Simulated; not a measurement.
Bond length: PBE against PBE0 for 12 species with C–C bonds (Å; each level at its own relaxed geometries; where no basis is named, def2-TZVP; DFT functionals carry a dispersion term only where D3 is named).

```json
[
 {"species": "C2H6Cl2Si (SMILES ClCC[SiH2]Cl), singlet", "quantity": "mean C–C bond", "PBE": "1.516", "PBE0": "1.509", "PBE − PBE0": "+0.007"},
 {"species": "C2H7FSi (SMILES FCC[SiH3]), singlet", "quantity": "mean C–C bond", "PBE": "1.513", "PBE0": "1.505", "PBE − PBE0": "+0.007"},
 {"species": "C2H8GaN (SMILES C[CH2][GaH][NH2]), singlet", "quantity": "mean C–C bond", "PBE": "1.533", "PBE0": "1.525", "PBE − PBE0": "+0.008"},
 {"species": "C2H4Ge (SMILES [CH]1=[CH][GeH2]1), singlet", "quantity": "mean C–C bond", "PBE": "1.329", "PBE0": "1.320", "PBE − PBE0": "+0.009"},
 {"species": "C2H8F2Si2 (SMILES CC[SiH2][SiH](F)F), singlet", "quantity": "mean C–C bond", "PBE": "1.536", "PBE0": "1.527", "PBE − PBE0": "+0.009"},
 {"species": "C3H12Si2 (SMILES CC(C)([SiH3])[SiH3]), singlet", "quantity": "mean C–C bond", "PBE": "1.545", "PBE0": "1.536", "PBE − PBE0": "+0.009"},
 {"species": "C2H9NSi2, CC[Si@H]1N[SiH2]1 (C1), singlet", "quantity": "mean C–C bond", "PBE": "1.537", "PBE0": "1.528", "PBE − PBE0": "+0.009"},
 {"species": "C3H10Al2 (SMILES [AlH2][CH2]C[CH2][AlH2]), singlet", "quantity": "mean C–C bond", "PBE": "1.538", "PBE0": "1.529", "PBE − PBE0": "+0.009"},
 {"species": "C2H11NSi2 (SMILES CC(N)([SiH3])[SiH3]), singlet", "quantity": "mean C–C bond", "PBE": "1.544", "PBE0": "1.534", "PBE − PBE0": "+0.010"},
 {"species": "C2H7NSi (SMILES C=C[SiH2]N), singlet", "quantity": "mean C–C bond", "PBE": "1.341", "PBE0": "1.331", "PBE − PBE0": "+0.010"},
 {"species": "C2H9NSi (SMILES C[C@H](N)[SiH3]), singlet", "quantity": "mean C–C bond", "PBE": "1.536", "PBE0": "1.526", "PBE − PBE0": "+0.010"},
 {"species": "GeH3(iBu), singlet", "quantity": "mean C–C bond", "PBE": "1.535", "PBE0": "1.525", "PBE − PBE0": "+0.010"}
]
```

Over these rows PBE lies above PBE0 in 12 and below it in 0. Mean signed difference +0.009 Å (median +0.009), mean absolute 0.009 Å. Range: +0.007 (C2H6Cl2Si (SMILES ClCC[SiH2]Cl), singlet) to +0.010 (C2H11NSi2 (SMILES CC(N)([SiH3])[SiH3]), singlet); nearest: C2H6Cl2Si (SMILES ClCC[SiH2]Cl), singlet; C2H7FSi (SMILES FCC[SiH3]), singlet.

PBE0 is itself an approximate functional, so these are differences between two approximations. How the rows were picked: each rests on the lowest structure that PBE0 found for a species, here main-group singlets alone whose bonds of this kind lie within 0.06 Å of each other, and only if it has the bonds drawn (isomer and cluster sets apart). 67 such values of this class stand on points that pass the checks (modes over 15 cm⁻¹, clear bonding, no singlet with degenerate open orbitals and, where defined, T1 under 0.022 for singlets or 0.03 for open shells and <S²> within 0.1 of the pure value); species with a large T1 in CCSD(T) are not taken. For 66 of them PBE reaches like points (same bonds, angles within 12°, torsions within 30°, angle sums at three-coordinate atoms within 8°) that pass too; the other 1 are left out, so the spread may be understated. These 12, one a species, are a random draw from those not tabulated elsewhere. Differences are taken before rounding.

C2H4Ge (SMILES [CH]1=[CH][GeH2]1), singlet: The multiplicity was held at 1; other spin states were not compared, and one may lie lower.
